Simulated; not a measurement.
Results of a calculation; reference values are marked as such.
The californium ion Cf2+, 96 electrons, occupied as [Rn] 5f9 7p1 (not the ground configuration). Code: a radial shooting solver on a logarithmic mesh with Libxc functionals. Model: scalar-relativistic Kohn-Sham, SCAN, spin-polarised, spherical densities, finite nucleus; open shells are filled with parallel spins first (spin-orbit coupling, left out, can overturn this in heavy ions); meta-GGA in the generalised Kohn-Sham scheme; Fermi nuclear charge, rms radius 5.84 fm (estimated from 0.836 A^(1/3) + 0.57 fm).

Radial electron density D(r) = 4 pi r^2 rho(r):

```
   r/bohr * D(r) (the largest magnitude, 196, reaches the edge; | marks zero)
0.0009743 |       *
 0.001143 |         *
 0.001342 |           *
 0.001587 |              *
 0.001863 |                *
 0.002186 |                    *
 0.002565 |                       *
  0.00301 |                          *
 0.003532 |                              *
 0.004145 |                                 *
 0.004865 |                                    *
 0.005709 |                                      *
 0.006699 |                                       *
 0.007861 |                                       *
 0.009226 |                                       *
  0.01091 |                                     *
  0.01281 |                                   *
  0.01503 |                                  *
  0.01764 |                                   *
   0.0207 |                                      *
  0.02429 |                                          *
   0.0285 |                                                *
  0.03345 |                                                    *
  0.03925 |                                                      *
  0.04606 |                                                    *
  0.05405 |                                               *
  0.06343 |                                           *
  0.07444 |                                           *
  0.08806 |                                                *
   0.1033 |                                                    *
   0.1213 |                                                   *
   0.1423 |                                           *
    0.167 |                                   *
    0.196 |                                 *
     0.23 |                                     *
   0.2699 |                                       *
   0.3167 |                                  *
   0.3717 |                        *
   0.4361 |                *
   0.5118 |             *
   0.6006 |             *
   0.7105 |           *
   0.8338 |         *
   0.9785 |      *
    1.148 |    *
    1.347 |   *
    1.581 |  *
    1.856 | *
    2.178 |*
    2.555 *
    2.999 *
    3.519 *
     4.13 *
    4.885 *
    5.733 *
    6.728 *
    7.895 *
    9.265 *
    10.87 *
```

D(r) has 4 maxima, at r = 0.00749, 0.0386, 0.109, 0.263 bohr, and minima at 0.0156, 0.0682, 0.190 bohr, inside which lie 1.83, 10.76, 30.21 electrons.

The run behind this needed 0.31 s (wall time) on one thread (processor not recorded).
